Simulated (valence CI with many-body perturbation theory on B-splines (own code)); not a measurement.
# E1 transitions of Cf92+

Calculated by valence CI with perturbative core correlation (CI+MBPT): four valence electrons over a frozen Dirac-Fock core [He], a basis of 11 s, 11 p, 9 d, 7 f, 5 g, 2 h, 1 i functions for each j, with the one-electron correlation potential Σ1, the two-electron term Σ2, the three-electron term Σ3, Breit, model QED; selected CI, second order for the rest (own B-spline code, finite nucleus).

No measured spectrum was set against this ion. As an estimate, large intervals hold to a few tenths of a per cent, small ones and those within an open d or f shell to about a per cent. Among the levels kept, up to 340 cm⁻¹ of a level comes from second order outside the variational space, and about a tenth of that is noise between levels of different J, which matters for small intervals.

Lines 1 to 50 of 174 in falling wavelength, among levels below 2099.9 Ry, chosen from the strongest by gf and those to the six lowest levels. Wavelengths and rates use the calculated energies. Electric multipoles are in the length gauge, E1 and E2 with the static RPA response of the core. Weak lines are less certain than strong ones. Lines between different terms over intervals too small for the method are left out, as are lines whose strength nearly cancels. The highest levels of a list are the least certain.

Levels are named by their leading jj configuration (3d3/2^4 stands for four electrons in 3d with j = 3/2), which in mixed levels can hold well under half, so a name can repeat and another be missing. Letters in brackets count levels of one name in rising energy.

```
λ vac (nm)                       Upper                   Lower   A (s⁻¹)  log gf  Branch %
     3.257  (2s 2p1/2 2p3/2^2) J=2 [a]      (2s^2 2p3/2^2) J=2  5.46e+09   -2.36       0.0
     2.914      (2s 2p1/2 2p3/2^2) J=3      (2s^2 2p3/2^2) J=2  2.59e+10   -1.64       0.0
     2.772      (2s 2p1/2^2 3d5/2) J=3  (2s^2 2p1/2 3d5/2) J=2  2.21e+11   -0.75       0.0
     2.596      (2s 2p1/2^2 2p3/2) J=2  (2s^2 2p1/2 2p3/2) J=2  3.18e+10   -1.79      44.2
     2.568      (2s 2p1/2^2 3d5/2) J=3  (2s 2p1/2^2 3p3/2) J=2  2.84e+11   -0.71       0.0
     2.558      (2s^2 2p1/2 3d5/2) J=3  (2s^2 2p1/2 3p3/2) J=2  5.27e+11   -0.44       0.0
     2.556      (2s 2p1/2^2 3d5/2) J=2  (2s 2p1/2^2 3p3/2) J=1  4.91e+11   -0.62       0.0
     2.531      (2s^2 2p1/2 3d5/2) J=2  (2s^2 2p1/2 3p3/2) J=1  5.03e+11   -0.62       0.0
     2.518      (2s 2p1/2^2 2p3/2) J=2  (2s^2 2p1/2 2p3/2) J=1  3.65e+10   -1.76      50.7
     2.169  (2s 2p1/2 2p3/2^2) J=1 [a]      (2s^2 2p3/2^2) J=2  5.91e+10   -1.90       0.0
     2.160  (2s 2p1/2 2p3/2^2) J=2 [b]      (2s^2 2p3/2^2) J=2  4.34e+10   -1.82       0.0
     2.033      (2s 2p1/2^2 2p3/2) J=1  (2s^2 2p1/2 2p3/2) J=2  1.12e+11   -1.68       0.0
     1.985      (2s 2p1/2^2 2p3/2) J=1  (2s^2 2p1/2 2p3/2) J=1  2.40e+10   -2.37       0.0
    0.7333      (2s^2 2p1/2 3d3/2) J=1  (2s^2 2p1/2 3p1/2) J=0  1.15e+13   -0.55       0.1
    0.7173      (2s^2 2p3/2 3d3/2) J=2  (2s^2 2p3/2 3p1/2) J=1  9.27e+12   -0.45       0.2
    0.7171      (2s^2 2p3/2 3d3/2) J=2  (2s^2 2p3/2 3p1/2) J=2  9.12e+12   -0.45       0.2
    0.7158      (2s 2p1/2^2 3d3/2) J=1  (2s 2p1/2^2 3p1/2) J=0  1.27e+13   -0.53       1.6
    0.7142      (2s 2p1/2^2 3d3/2) J=1  (2s 2p1/2^2 3p1/2) J=1  6.54e+12   -0.82       0.8
    0.7132      (2s^2 2p3/2 3d3/2) J=3  (2s^2 2p3/2 3p1/2) J=2  1.88e+13    0.00       0.4
    0.7124      (2s 2p1/2^2 3d3/2) J=2  (2s 2p1/2^2 3p1/2) J=1  1.90e+13   -0.14       2.1
    0.7117      (2s 2p1/2^2 3p3/2) J=1     (2s 2p1/2^2 3s) J=0  1.82e+13   -0.38       1.4
    0.7101      (2s^2 2p3/2 3d3/2) J=1  (2s^2 2p3/2 3p1/2) J=1  1.56e+13   -0.45       0.2
    0.7096      (2s^2 2p1/2 3d3/2) J=2  (2s^2 2p1/2 3p1/2) J=1  1.92e+13   -0.14       2.2
    0.7055      (2s^2 2p3/2 3d3/2) J=0  (2s^2 2p3/2 3p1/2) J=1  1.93e+13   -0.84       0.4
    0.7045      (2s^2 2p3/2 3p3/2) J=1     (2s^2 2p3/2 3s) J=1  2.34e+13   -0.28      37.2
    0.6997      (2s^2 2p3/2 3p3/2) J=3     (2s^2 2p3/2 3s) J=2  2.89e+13    0.17      47.1
    0.6981      (2s^2 2p1/2 3d3/2) J=1  (2s^2 2p1/2 3p1/2) J=1  7.04e+12   -0.81       0.1
    0.6942      (2s 2p1/2^2 3p3/2) J=2     (2s 2p1/2^2 3s) J=1  2.27e+13   -0.09       1.8
    0.6928      (2s^2 2p1/2 3p3/2) J=2     (2s^2 2p1/2 3s) J=1  2.97e+13    0.03      62.3
    0.6920      (2s^2 2p1/2 3p3/2) J=1     (2s^2 2p1/2 3s) J=1  1.02e+13   -0.66      25.3
    0.6908      (2s^2 2p1/2 3p3/2) J=1     (2s^2 2p1/2 3s) J=0  2.02e+13   -0.36      50.2
    0.6870      (2s^2 2p3/2 3p3/2) J=2     (2s^2 2p3/2 3s) J=1  1.56e+13   -0.26      25.1
    0.6866      (2s 2p1/2^2 3p3/2) J=1     (2s 2p1/2^2 3s) J=1  1.04e+13   -0.65       0.8
    0.6818      (2s^2 2p3/2 3p3/2) J=2     (2s^2 2p3/2 3s) J=2  1.56e+13   -0.27      25.0
    0.6806      (2s^2 2p1/2 3d5/2) J=2     (2s 2p1/2^2 3s) J=1  7.33e+12   -0.59       0.2
    0.6714      (2s^2 2p3/2 3p3/2) J=0     (2s^2 2p3/2 3s) J=1  3.33e+13   -0.65      42.7
    0.2513          (2s^2 2p3/2^2) J=2  (2s 2p1/2^2 2p3/2) J=1  7.63e+11   -2.44      25.1
    0.2464          (2s^2 2p3/2^2) J=0  (2s 2p1/2^2 2p3/2) J=1  1.66e+12   -2.82      52.3
    0.2447          (2s^2 2p3/2^2) J=2  (2s 2p1/2^2 2p3/2) J=2  8.19e+11   -2.43      27.0
    0.2345      (2s 2p1/2^2 4p1/2) J=1  (2s 2p1/2^2 3d3/2) J=2  8.17e+13   -0.69       6.7
    0.2341      (2s^2 2p1/2 4p1/2) J=1  (2s^2 2p1/2 3d3/2) J=2  8.50e+13   -0.68      19.7
    0.2327         (2s^2 2p1/2 4s) J=0  (2s^2 2p1/2 3p3/2) J=1  2.81e+14   -0.64      39.0
    0.2325         (2s 2p1/2^2 4s) J=0  (2s 2p1/2^2 3p3/2) J=1  2.80e+14   -0.64      39.1
    0.2325         (2s^2 2p1/2 4s) J=1  (2s^2 2p1/2 3p3/2) J=2  2.35e+14   -0.24      30.0
    0.2324         (2s 2p1/2^2 4s) J=1  (2s 2p1/2^2 3p3/2) J=2  1.75e+14   -0.37      23.0
    0.2093  (2s 2p1/2 2p3/2^2) J=2 [a]  (2s^2 2p1/2 2p3/2) J=2  7.97e+11   -2.58       1.3
    0.2087  (2s 2p1/2 2p3/2^2) J=2 [a]  (2s^2 2p1/2 2p3/2) J=1  5.96e+13   -0.71      96.6
    0.2077      (2s 2p1/2 2p3/2^2) J=3  (2s^2 2p1/2 2p3/2) J=2  5.78e+13   -0.58      99.5
    0.2056       (2p1/2^2 2p3/2^2) J=2  (2s 2p1/2^2 2p3/2) J=1  1.76e+14   -0.25      48.5
    0.2055            (2s 2p3/2^3) J=2      (2s^2 2p3/2^2) J=2  1.83e+14   -0.24      98.3
```

Cost: the run behind this took 3.3 min of wall time on one thread of Arm Neoverse V1. The host was shared with other jobs.
